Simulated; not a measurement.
Starting geometry of a relaxation: [WO2F]+, start shape: T-shaped, trans O/O.

```xyz
4

W     -0.5493     0.0000     0.0000
O     -0.5493     0.0000     2.0588
O     -0.5493     0.0000    -2.0588
F      1.6479     0.0000     0.0000
```
Charge +1, spin multiplicity 1.

The numbers are results of PBE0-D3(BJ)/def2-TZVP with def2 ECPs, restricted, not measurements.

After 8 energy evaluations the energy has fallen by 918.6 kJ/mol and the intended bonds are there, in a shape that is trigonal planar. The end point (C2v): first-order saddle, 220i cm⁻¹. The lowest imaginary mode moves mainly O2, O3, F4. The symmetry of the start probably held the run here.
Displaced along the imaginary mode, the structure relaxes by a further 77.5 kJ/mol and now the bonds are those of the previous point, in a shape that is pyramidal, angles summing to 315° (now against before: sorted bond angles differing by up to 20°). The end point (Cs): minimum.

Final distances W1–O2 1.667 Å, W1–O3 1.667 Å, W1–F4 1.807 Å; angles at W1 104, 106, 106°.

Spin–orbit coupling is left out, which matters for heavy atoms. Bonds are judged by distance (1.2 times the sum of covalent radii, 1.32 for bridging hydrogen, 1.5 where pieces are held stiffly; atoms across a flat four-ring of two O, N, S or halogen bridges, and doubly bridged s-block atoms, are not joined).
